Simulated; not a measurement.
CH$_{3}$BClFO (`OBC(F)Cl`), relaxed with RKS PBE0-D4/def2-TZVP from a PBE-D4/def2-SVP geometry. The force threshold is 0.005 eV/Å; the program also tests the step.

Total charge 0; spin multiplicity 1.

Start:

```xyz
8

O    -0.546    0.517    1.551
B    -0.736   -0.187    0.415
C     0.329   -0.018   -0.763
F     1.190    1.033   -0.491
Cl    1.245   -1.588   -0.711
H     0.247    1.088    1.469
H    -1.686   -0.935    0.332
H    -0.043    0.090   -1.802
```

| step | energy (eV) | largest force (eV/Å) | largest move (Å) |
| --- | --- | --- | --- |
| 1 | -19041.9543 | 0.736 | 0.000 |
| 2 | -19041.9865 | 0.319 | 0.026 |
| 3 | -19041.9932 | 0.110 | 0.017 |
| 4 | -19041.9940 | 0.040 | 0.013 |
| 5 | -19041.9943 | 0.036 | 0.010 |
| 6 | -19041.9944 | 0.009 | 0.002 |
| 7 | -19041.9944 | 0.002 | 0.002 |
| 8 | -19041.9944 | 0.003 | 0.002 |

End:

```xyz
8

O    -0.562    0.529    1.542
B    -0.726   -0.181    0.418
C     0.335   -0.037   -0.756
F     1.209    1.000   -0.519
Cl    1.244   -1.575   -0.749
H     0.213    1.104    1.510
H    -1.654   -0.923    0.319
H    -0.059    0.082   -1.765
```

Run time 39 s (2 threads of an Arm Neoverse V1 on a shared host); peak host memory 0.4 GiB.
